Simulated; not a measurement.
Reactions of C$_{7}$H$_{12}$ (`CC1=CCCCC1`).

Gas-phase electronic energies from the program, PBE0-D4/def2-TZVP geometries. CCSD(T)/CBS is the MP2 limit (def2-TZVPP, def2-QZVPP) plus CCSD(T) − MP2 in def2-TZVPP, frozen cores. This one scheme is used for every species. Functionals use def2-TZVPP. B3LYP here is the variant with VWN-RPA as its local correlation; programs differ in this. def2 core potentials past Kr. For Ge, Sn outer-core shells are correlated without core-valence functions, which leaves a few kJ/mol of doubt a bond. Scalar relativity is left out up to krypton. One conformer a species, not always the lowest.

| reaction | CCSD(T)/CBS(def2) (kJ/mol) |
| --- | --- |
| `CC1=CCCCC1` → `CC1=C(C)CCC1` | ? |
| `CC1=CCCCC1` → `CC=C1CCCC1` | ? |
| `CC1=CCCCC1` + `O[SiH](Cl)[GeH3]` → `CO[SiH](Cl)[GeH3]` + `C1=CCCCC1` | 75 |
| `CC1=CCCCC1` → `C1C[C@H]2CC[C@@H]1C2` | -20 |
| `CC1=CCCCC1` → `CCC1=CCCC1` | 20 |
| `CC1=CCCCC1` → `CC#CCCCC` | 131 |
| `CC1=CCCCC1` + `C[O][SnH2][NH2]` → `C[NH][SnH2][O]C` + `C1=CCCCC1` | 57 |
| `CC1=CCCCC1` → `C=C1CCCCC1` | 7 |
| `CC1=CCCCC1` + `C#N` → `N#CC1=CCCCC1` + CH₄ | -43 |
| `CC1=CCCCC1` → `CCC1C=CCC1` | ? |

Task: Fill in the missing values. (Best estimate.)

Result: The calculation gave: `CC1=CCCCC1` → `CC1=C(C)CCC1`: +5.5 kJ/mol; `CC1=CCCCC1` → `CC=C1CCCC1`: +25.0 kJ/mol; `CC1=CCCCC1` → `CCC1C=CCC1`: +26.6 kJ/mol.

Largest T1 diagnostic: 0.014, for `C#N`.

Wall times of runs on species here: PBE0-D4/def2-TZVP vibrational analysis (4 runs), 1.7 s to 3.4 min each. They ran on 2 to 4 threads of AMD EPYC 7R13 or Arm Neoverse V2 (where recorded), plus one NVIDIA H100 GPU for one of the runs. Some shared hosts and GPUs; development build.
